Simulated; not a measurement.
Input (CCSD(T)/aug-cc-pV(D+d)Z):
A basis named .json is the Basis Set Exchange file of that set.

Input:
```yaml
crystal:
  periodic: [false, false, false]
  atoms:
    - {symbol: C, position_ang: [-0.12349953, -1.81565076, 0.05312441]}
    - {symbol: C, position_ang: [0.95093888, -1.26782415, -0.92485964]}
    - {symbol: C, position_ang: [1.72767343, -0.13896395, -0.33932303]}
    - {symbol: C, position_ang: [1.19915119, 1.22918436, -0.29167495]}
    - {symbol: S, position_ang: [-0.27498717, 1.36853235, 0.85136830]}
    - {symbol: C, position_ang: [-1.46709375, 0.42417833, -0.15075173]}
    - {symbol: C, position_ang: [-1.47911204, -1.09788853, 0.02708825]}
    - {symbol: H, position_ang: [0.28869368, -1.77433380, 1.06279249]}
    - {symbol: H, position_ang: [-0.29852023, -2.87201446, -0.16624616]}
    - {symbol: H, position_ang: [0.47284614, -0.96802686, -1.86386115]}
    - {symbol: H, position_ang: [1.63675199, -2.08274942, -1.16823269]}
    - {symbol: H, position_ang: [2.50737260, -0.39619622, 0.36943924]}
    - {symbol: H, position_ang: [1.92237123, 1.94238032, 0.10036691]}
    - {symbol: H, position_ang: [0.84744984, 1.58449557, -1.26300582]}
    - {symbol: H, position_ang: [-2.44957629, 0.82488391, 0.10147521]}
    - {symbol: H, position_ang: [-1.28016389, 0.69130871, -1.19251854]}
    - {symbol: H, position_ang: [-2.08364176, -1.50190621, -0.79255788]}
    - {symbol: H, position_ang: [-2.01213774, -1.34257109, 0.94883555]}
basis:
  gaussian:
    orbitals: aug-cc-pV_D+d_Z.json
magnetization: {spin_polarized: true, initial_magnetization: 1}
correlation: {method: ccsd_t, electrons: outside_noble_gas}
output: {forces: true}
```

Output:

```
Functional definition: HF
integrals: 4.01 GiB planned
2664 factors; integrals over basis functions are off by at most 6.8e-4 eV
1.65 GiB of device memory are held for the factors and their scratch space
mean field: 2.46 GiB planned
mean field evaluation 1: about -17166.8928 eV, gradient 3.2e1 eV
mean field evaluation 2: about -17166.9056 eV, gradient 3.3e1 eV
mean field evaluation 4: about -17173.6697 eV, gradient 4.5e0 eV
mean field evaluation 8: about -17173.9113 eV, gradient 2.8e-1 eV
mean field evaluation 16: about -17172.1139 eV, gradient 1.7e1 eV
mean field evaluation 32: about -17165.2452 eV, gradient 2.9e1 eV
mean field -17173.91332756 eV, -631.1296738913 hartree, gradient 6.7e-6 eV, S^2 0.769009; 1 other end points of the search recorded, 0 dependent functions left out
11 core orbitals not correlated
reference -17173.91332756 eV, -631.1296738913 hartree; 21, 20 occupied and 237, 238 virtual orbitals, 2664 factors
densities: 38.92 GiB planned
second order -27.21626682 eV of doubles, -0.00000000 eV of singles
coupled cluster: 26.99 GiB planned
cycle   1  -28.61860410 eV  change    -1.4e0 eV  update   1.2e-1
cycle   2  -29.38480657 eV  change   -7.7e-1 eV  update   3.5e-2
cycle   3  -29.53710151 eV  change   -1.5e-1 eV  update   1.8e-2
cycle   4  -29.53903757 eV  change   -1.9e-3 eV  update   6.4e-3
cycle   5  -29.53891170 eV  change    1.3e-4 eV  update   3.8e-3
cycle   6  -29.53930716 eV  change   -4.0e-4 eV  update   1.7e-3
cycle   7  -29.53929708 eV  change    1.0e-5 eV  update   8.6e-4
cycle   8  -29.53949704 eV  change   -2.0e-4 eV  update   4.1e-4
cycle   9  -29.53949192 eV  change    5.1e-6 eV  update   2.0e-4
cycle  10  -29.53939227 eV  change    1.0e-4 eV  update   8.9e-5
cycle  11  -29.53944833 eV  change   -5.6e-5 eV  update   4.1e-5
cycle  12  -29.53946708 eV  change   -1.9e-5 eV  update   1.9e-5
cycle  13  -29.53948150 eV  change   -1.4e-5 eV  update   9.2e-6
cycle  14  -29.53948481 eV  change   -3.3e-6 eV  update   4.3e-6
cycle  15  -29.53948297 eV  change    1.8e-6 eV  update   1.8e-6
perturbative correction -1.12655179 eV, -0.0414000148 hartree
the calculation of the forces begins
1.65 GiB of device memory are held for the factors and their scratch space
Total energy: -17204.57936232 eV, -632.2566298827 hartree
Atom 0 at    -0.123500    -1.815651     0.053124 Å, force     0.052813     0.131623    -0.082093 eV/Å
Atom 1 at     0.950939    -1.267824    -0.924860 Å, force    -0.231498    -0.121693     0.000420 eV/Å
Atom 2 at     1.727673    -0.138964    -0.339323 Å, force     0.271025    -0.109054    -0.115553 eV/Å
Atom 3 at     1.199151     1.229184    -0.291675 Å, force    -0.395849     0.204036     0.172300 eV/Å
Atom 4 at    -0.274987     1.368532     0.851368 Å, force     0.069365     0.158143     0.342900 eV/Å
Atom 5 at    -1.467094     0.424178    -0.150752 Å, force     0.235481    -0.037113     0.109539 eV/Å
Atom 6 at    -1.479112    -1.097889     0.027088 Å, force     0.086082     0.046847    -0.018475 eV/Å
Atom 7 at     0.288694    -1.774334     1.062792 Å, force     0.199379     0.028463     0.477362 eV/Å
Atom 8 at    -0.298520    -2.872014    -0.166246 Å, force    -0.086978    -0.471439    -0.105438 eV/Å
Atom 9 at     0.472846    -0.968027    -1.863861 Å, force    -0.220261     0.146687    -0.427977 eV/Å
Atom 10 at     1.636752    -2.082749    -1.168233 Å, force     0.308297    -0.356631    -0.099819 eV/Å
Atom 11 at     2.507373    -0.396196     0.369439 Å, force     0.372222    -0.124810     0.357218 eV/Å
Atom 12 at     1.922371     1.942380     0.100367 Å, force     0.352020     0.327884     0.188166 eV/Å
Atom 13 at     0.847450     1.584496    -1.263006 Å, force    -0.161979     0.152402    -0.466893 eV/Å
Atom 14 at    -2.449576     0.824884     0.101475 Å, force    -0.464353     0.185439     0.117516 eV/Å
Atom 15 at    -1.280164     0.691309    -1.192519 Å, force     0.108384     0.120296    -0.507959 eV/Å
Atom 16 at    -2.083642    -1.501906    -0.792558 Å, force    -0.258504    -0.175881    -0.365360 eV/Å
Atom 17 at    -2.012138    -1.342571     0.948836 Å, force    -0.235645    -0.105198     0.424144 eV/Å
Dipole moment:    -0.033138    -0.228388    -0.248485 e Å
```
